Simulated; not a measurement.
Consider the formal exchange of groups at a B–N bond: `NB(S)Br` + `CCC(=N)N` → `CCB(S)Br` + `N=C(N)N`.

Gas-phase electronic energies from the program, PBE0-D4/def2-TZVP geometries. CCSD(T)/CBS is the MP2 limit (def2-TZVPP, def2-QZVPP) plus CCSD(T) − MP2 in def2-TZVPP, frozen cores. DFT in def2-TZVPP. For Br outer-core shells are correlated without core-valence functions, which leaves a few kJ/mol of doubt a bond. Scalar relativity is left out up to krypton. One conformer a species, not always the lowest.

```tsv
level	ΔE (kJ/mol)
B2PLYP	99.6
SCS-MP2/def2-TZVPP	101.5
CCSD(T)/def2-TZVPP	99.1
MP2/def2-QZVPP	100.3
```

(1) What does CCSD(T)/CBS give? (Estimate.)

Largest T1 diagnostic among the species: 0.013.

Answers

(1) The calculation gave: +99.2 kJ/mol. The listed levels differ from it by 0.4, 2.3, -0.1, 1.1 kJ/mol.

CCSD(T)/CBS has its own doubt, a few kJ/mol and more with outer-core shells, so smaller differences from it don't rank the levels.

Wall-clock times of runs on species here: PBE0-D4/def2-TZVP vibrational analysis (2 runs), 93 s to 3.9 min each. They ran on 2 to 4 threads of Arm Neoverse V1. Shared hosts; development build.
